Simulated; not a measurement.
The titanium ion Ti3+, 19 electrons, occupied as [Ne] 3s2 3p5 3d2 (not the ground configuration). Calculated with a radial shooting solver on a logarithmic mesh with Libxc functionals: scalar-relativistic Kohn-Sham, BLYP, spin-polarised, spherical densities, finite nucleus; open shells are filled with parallel spins first; Fermi nuclear charge, rms radius 3.5921 fm.

Unscreened Slater integrals over Kohn-Sham orbitals (eV). They are taken over the spin-up orbitals.

| integral | value |
|---|---|
| F0(3d,3d) | 20.193 |
| F2(3d,3d) | 9.5870 |
| F4(3d,3d) | 6.0152 |
| F0(3d,3p) | 21.619 |
| F2(3d,3p) | 10.412 |
| G1(3d,3p) | 12.958 |
| G3(3d,3p) | 7.8874 |
| F0(3d,3s) | 22.181 |
| G2(3d,3s) | 9.9108 |
| F0(3d,2p) | 27.731 |
| F2(3d,2p) | 4.9698 |
| G1(3d,2p) | 3.4987 |
| G3(3d,2p) | 1.9802 |
| F0(3p,3p) | 23.427 |
| F2(3p,3p) | 11.807 |
| F0(3p,3s) | 24.081 |
| G1(3p,3s) | 16.034 |
| F0(3p,2p) | 31.782 |
| F2(3p,2p) | 6.2196 |
| G0(3p,2p) | 2.4631 |
| G2(3p,2p) | 2.5508 |
| F0(3s,3s) | 24.803 |
| F0(3s,2p) | 32.946 |
| G1(3s,2p) | 2.7110 |
| F0(2p,2p) | 85.890 |
| F2(2p,2p) | 40.248 |

Derived for the open shells (J is the average intra-shell exchange parameter used in DFT+U). 3p: J = F2/5 = 2.361 eV. 3d: Racah B = F2/49 - 5 F4/441 = 0.1275 eV, C = 35 F4/441 = 0.4774 eV, C/B = 3.75, F4/F2 = 0.627, J = (F2 + F4)/14 = 1.114 eV.

Cost: the run behind this took 0.16 s (wall time) on one thread (processor not recorded).
